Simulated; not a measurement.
Trend from Rf to Hs: ionisation energy by Delta-SCF between NIST ground configurations, and size. Method: Dirac Kohn-Sham, PBEsol, spin-unpolarised, spherical densities, finite nucleus; open shells fill j = l - 1/2 first; Fermi nuclear charge, rms radius of each element as measured or else 0.836 A^(1/3) + 0.57 fm; computed with a radial shooting solver on a logarithmic mesh with Libxc functionals.

| species | configuration | configuration of the ion | IE (eV) | NIST (eV) | kind | -e(HOMO) (eV) | r at 0.001 e/bohr^3 (bohr) |
|---|---|---|---|---|---|---|---|
| Rf | [Rn] 5f14 6d2 7s2 | [Rn] 5f14 6d1 7s2 | 6.060 | 6.02 | theory | 2.440 (6d3/2) | 4.95 |
| Db | [Rn] 5f14 6d3 7s2 | [Rn] 5f14 6d2 7s2 | 7.108 | 6.8 | theory | 3.250 (6d3/2) | 4.87 |
| Sg | [Rn] 5f14 6d4 7s2 | [Rn] 5f14 6d3 7s2 | 8.115 | 7.8 | semi-emp. | 4.036 (6d3/2) | 4.78 |
| Bh | [Rn] 5f14 6d5 7s2 | [Rn] 5f14 6d4 7s2 | 7.520 | 7.7 | semi-emp. | 3.468 (6d5/2) | 4.70 |
| Hs | [Rn] 5f14 6d6 7s2 | [Rn] 5f14 6d5 7s2 | 8.445 | 7.6 | semi-emp. | 4.193 (6d5/2) | 4.62 |

Reference values: NIST Atomic Spectra Database (exp. = measured, semi-emp. = semi-empirical, theory = theoretical value adopted there). Spin polarisation and multiplet splitting are left out, so open shells lie too high by an amount that depends on their filling.

Beside tabulated values, note that spin-unpolarised runs miss the spin-polarisation part of the exchange energy of open shells.

Time and hardware: 10 timed runs behind this took 0.23 to 0.25 s of wall time each (median 0.24 s), on one thread (processor not recorded).
